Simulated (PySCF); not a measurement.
Species: C₄H₂BF₅.
Structure used (GFN2-xTB), in Å, numbered top down from 1:
```xyz
12
C4H2BF5 angstrom
F      2.7039   -0.9737    0.2129
B      2.1802    0.2215    0.3742
F      2.9624    1.1112    0.9413
C      0.7628    0.5507   -0.0798
C     -0.2701    1.3507   -0.1890
F     -0.8105    2.5179   -0.0203
C     -0.5266   -0.0070   -0.7086
C     -1.3742   -0.9791    0.0918
F     -1.2065   -0.7861    1.4199
F     -2.6927   -0.7838   -0.1605
H     -0.5817   -0.1898   -1.7770
H     -1.1459   -2.0332   -0.1310
```

The closed-shell ground state was solved at several levels (PySCF, density fitting, gas phase, non-relativistic).

```tsv
level	basis functions	total energy (Eh)	HOMO (eV)	LUMO (eV)	gap (eV)	dipole (D)
PBE0/pcSseg-1	180	-676.9900	-8.39	-1.95	6.44	1.86
CAM-B3LYP/def2-SVPD	231	-677.0507	-9.83	-0.95	8.88	2.01
```

**Question.** What might B3LYP/pcJ-1 (290 basis functions) give for the same quantities?

**Answer.** Total energy -677.7368 Eh, HOMO -8.16 eV, LUMO -2.15 eV, gap 6.01 eV, dipole 1.88 D.

**Question.** Over all these levels, which gives the widest orbital gap and which the narrowest?

**Answer.** CAM-B3LYP/def2-SVPD (range-separated hybrid) has the widest, 8.88 eV, and B3LYP/pcJ-1 (global hybrid, 20 % exact exchange) the narrowest, 6.01 eV. Functional and basis both differ between the two, so the spread mixes both effects.

**Question.** How far do the dipole and the HOMO energy spread over the levels?

**Answer.** The dipole runs from 1.86 to 2.01 D (mean 1.92 D) and the HOMO from -9.83 to -8.16 eV.

One conformer stands for the species.

Wall-clock times with 12 atoms in the input: PBE0/pcSseg-1 NMR shielding, 57 s; TDDFT CAM-B3LYP/def2-SVPD, 1.9 min; B3LYP/pcJ-1 indirect spin-spin coupling, 3.2 min. They ran on one thread of Arm Neoverse N1. The times give a sense of scale, and aren't a controlled comparison. The hosts were shared with other jobs.
